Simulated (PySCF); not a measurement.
Ligands exchanged one at a time, B CH3-SiH3. All species are isolated molecules in the gas phase. Strings in code marks are SMILES.

The dipole moment from two functionals at the same geometries (PBE0-D3(BJ)/def2-TZVP), both in PySCF: PBE-D3(BJ)/def2-TZVP and TPSSh-D3(BJ)/def2-TZVP. 

| species | PBE-D3(BJ)/def2-TZVP (D) |
|---|---|
| 0 of 3 CH3 replaced by SiH3 (`CB(C)C`) | 0.01 |
| 1 of 3 CH3 replaced by SiH3 (`CB(C)[SiH3]`) | 1.41 |
| 2 of 3 CH3 replaced by SiH3 (`[SiH3]B(C)[SiH3]`) | 1.35 |
| 3 of 3 CH3 replaced by SiH3 (`[SiH3]B([SiH3])[SiH3]`) | 0.07 |

What does TPSSh-D3(BJ)/def2-TZVP give for each?


- 0 of 3 CH3 replaced by SiH3 (`CB(C)C`): 0.01
- 1 of 3 CH3 replaced by SiH3 (`CB(C)[SiH3]`): 1.36
- 2 of 3 CH3 replaced by SiH3 (`[SiH3]B(C)[SiH3]`): 1.32
- 3 of 3 CH3 replaced by SiH3 (`[SiH3]B([SiH3])[SiH3]`): 0.10
Over these rows, drawn at random from the members with no instability flagged (it was tested for open shells, ions and some series alone), PBE minus TPSSh-D3(BJ): mean +0.01 D, from -0.03 D to +0.05 D.
